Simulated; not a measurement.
Pulling on the Sn1–H2 bond in BrHSn (SMILES [Br][SnH]) (multiplicity 1 held, fragments rigid). Energies count from the point at 1.785 Å.
Geometry at that point (charge 0, multiplicity 1):
```xyz
3

Sn    -0.5796    -0.4836     0.7118
H     -1.7346    -1.0560    -0.5227
Br     0.8776     0.7210    -1.0019
```

R- and RO- levels are restricted; in cc, def2 and unpolarised 6-31G sets they are followed outwards from rest. U- levels take the lowest unrestricted solution at each point, which mixes spins at long bonds. Levels need not reach the same state.

Correlated levels freeze the cores. Filled d and f shells under p-block atoms count as core.

Codes used: the program with Gaussian orbitals.  In def2 rows elements past Kr take small-core potentials, without spin–orbit coupling.

### Question
One of these levels gives 81.76 kcal/mol for the energy at R = 5.712 Å. Which?
(A) R-MP2/def2-SVP
(B) R-CCSD/def2-SVP
(C) U-MP2/def2-SVP

### Answer
A, R-MP2/def2-SVP. The others give 56.39 (U-MP2/def2-SVP), 67.30 (R-CCSD/def2-SVP). At this distance R-CCSD, like R-MP2, ends too high: that is a failure of these methods on a closed-shell reference once the bond is broken, not the bond's true energy.

Doubts at one or more of the structures used: a restricted determinant that unrestricted orbitals would lower (R-MP2/def2-SVP, R-CCSD/def2-SVP); a spin-contaminated determinant (U-MP2/def2-SVP); other coupled-cluster roots lie near (R-CCSD/def2-SVP); T1 above 0.05 (R-CCSD/def2-SVP).
